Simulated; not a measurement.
HBF, charge +1, singlet, at a GFN2-xTB geometry (a state made from the parent by changing its charge). Base run: PBE0/cc-pVDZ.

Input for the program:
Input:
```yaml
crystal:
  periodic: [false, false, false]
  atoms:
    - {symbol: B, position_ang: [-0.00000000, -0.00000000, -0.64034444]}
    - {symbol: F, position_ang: [0.00000000, 0.00000000, 0.55728829]}
    - {symbol: H, position_ang: [-0.00000000, -0.00000000, -1.81387242]}
basis:
  gaussian:
    orbitals: cc-pVDZ
hamiltonian:
  xc: pbe0
total_charge: 1
```

Variants of this job, named by their change:

| change | ΔE vs base (eV) |
|---|---|
| base | 0.00 |
| occupation = up:A1:6 B1:1 down:A1:6 B1:1 | 38.86 |
| occupation = up:A1:6 B2:1 down:A1:6 B2:1 | 38.86 |
| occupation = up:A1:5 B1:1 B2:1 down:A1:5 B1:1 B2:1 | 0.00 |
| occupation = up:A1:4 B1:1 B2:1 A2:1 down:A1:4 B1:1 B2:1 A2:1 | 65.08 |
| occupation = up:A1:5 B2:1 A2:1 down:A1:5 B2:1 A2:1 | 73.82 |
| symmetry_tolerance_ang = 0.01 | 0.00 |
